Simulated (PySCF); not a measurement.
Spectrum to structure. Theory: TDDFT PBE0/def2-SVPD, vertical, gas phase, core orbitals frozen in the response in PySCF 2.14.0, density-fitted response routines. Geometries: GFN2-xTB, one conformer each.

| state | λ (nm) | f |
| --- | --- | --- |
| S1 | 223.6 | 0.0019 |
| S2 | 199.2 | 0.043 |
| S3 | 191.2 | 0.019 |
| S4 | 179.8 | 0.020 |
| S5 | 175.3 | 0.0002 |
| S6 | 171.8 | 0.015 |

Triplets computed (Tamm–Dancoff): 5.05, 5.76 eV.

**Question.** Which candidate is it? All have the formula C6H9NS.
A. `C[C@@H](S)[C@@H]1C[C@H]1C#N`
B. `[H]/N=C\[C@H]1CCC(=S)C1`
C. `CC#CCN(C)C=S`

**Answer.** A. Its S1, at 5.54 eV, is the highest among the candidates; the nearest of the others has S1 at 3.51 eV. S1 is HOMO→LUMO (91%). Löwdin shares by element: HOMO sulfur 75%, carbon 7% or more, hydrogen 6% or more; LUMO sulfur 44%, carbon 14% or more, hydrogen 12% or more (atoms not listed hold the other 30%). At the same level the other candidates give, for their lowest levels:
- `CC#CCN(C)C=S`: 354 nm (f 0.000); 241 nm (f 0.245); 223 nm (f 0.043); 213 nm (f 0.001); 208 nm (f 0.029); T1 3.15 eV; HOMO -6.06, LUMO -0.86 eV
- `[H]/N=C\[C@H]1CCC(=S)C1`: 506 nm (f 0.000); 280 nm (f 0.005); 240 nm (f 0.002); 233 nm (f 0.006); 225 nm (f 0.247); T1 1.99 eV; HOMO -6.46, LUMO -2.26 eV

The values belong to the conformer `[CH3:1][C@@H:2]([SH:3])[C@@H:4]1[CH2:5][C@H:6]1[C:7]#[N:8]`: C1–C2–C4–C5 157°, H–S3–C2–C1 62°.

Run times: 3 timed runs behind this (TDDFT PBE0/def2-SVPD; inputs of 17 atoms) took 39 s to 1.7 min of wall time each, on one thread of Arm Neoverse N1 or Arm Neoverse V1 (where recorded). Some hosts were shared with other jobs, which can slow a run.
